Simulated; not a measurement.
`C[O][Ge][Cl]` + tert-butanol → `CC(C)(C)[O][Ge][Cl]` + CH₃OH  (ligand exchange at a Ge–O bond)

Program: an electronic-structure code. Geometries: PBE0-D4/def2-TZVP. ΔE: electronic, gas phase. CCSD(T)/CBS is the MP2 limit (def2-TZVPP, def2-QZVPP) plus CCSD(T) − MP2 in def2-TZVPP, frozen cores. This one scheme is used for every species. Functionals use def2-TZVPP. For Ge outer-core shells are correlated without core-valence functions, which leaves a few kJ/mol of doubt a bond. Scalar relativity is left out up to krypton. Each species was taken in one conformer, which may not be the lowest.

```json
{"level": "r2SCAN0-D4", "ΔE (kJ/mol)": "6.9"}
{"level": "CCSD/def2-SVP", "ΔE (kJ/mol)": "3.4"}
{"level": "MP2/def2-TZVPP", "ΔE (kJ/mol)": "2.0"}
{"level": "HF/CBS(def2)", "ΔE (kJ/mol)": "12.4"}
```

Task: What does CCSD(T)/CBS give? (Estimate.)

Result: the program gave: +3.9 kJ/mol. The listed levels differ from it by 3.0, -0.5, -1.9, 8.5 kJ/mol.

Largest T1 diagnostic among the species: 0.015.

In def2-TZVPP, CCSD(T) changes the Hartree–Fock value by −8.4 kJ/mol (the triples alone add −1.9 kJ/mol) and MP2 changes it by −10.1 kJ/mol. The D4 term adds −10.1 kJ/mol with B3LYP and −6.2 kJ/mol with PBE0; it sums over pairs of atoms, weighted by their polarisabilities, and B3LYP, whose exchange is more repulsive, gets the larger term.

B3LYP here is the variant with VWN-RPA as its local correlation; programs differ in this.

CCSD(T)/CBS has its own doubt, a few kJ/mol and more with outer-core shells, so smaller differences from it don't rank the levels.

Wall-clock times of runs on species here (6 to 16 atoms): PBE0-D4/def2-TZVPP single point (4 runs), 1.2 to 6.5 s each on 2 to 4 threads, plus one NVIDIA H100 GPU for one of the runs; PBE0-D4/def2-TZVP vibrational analysis (3 runs), 29 s to 2.3 min each on 2 to 4 threads, plus one NVIDIA H100 GPU for one of the runs. They ran on AMD EPYC 7R13 or Arm Neoverse V1 (where recorded). Some hosts and some GPUs were shared with other jobs. The program was a development build.
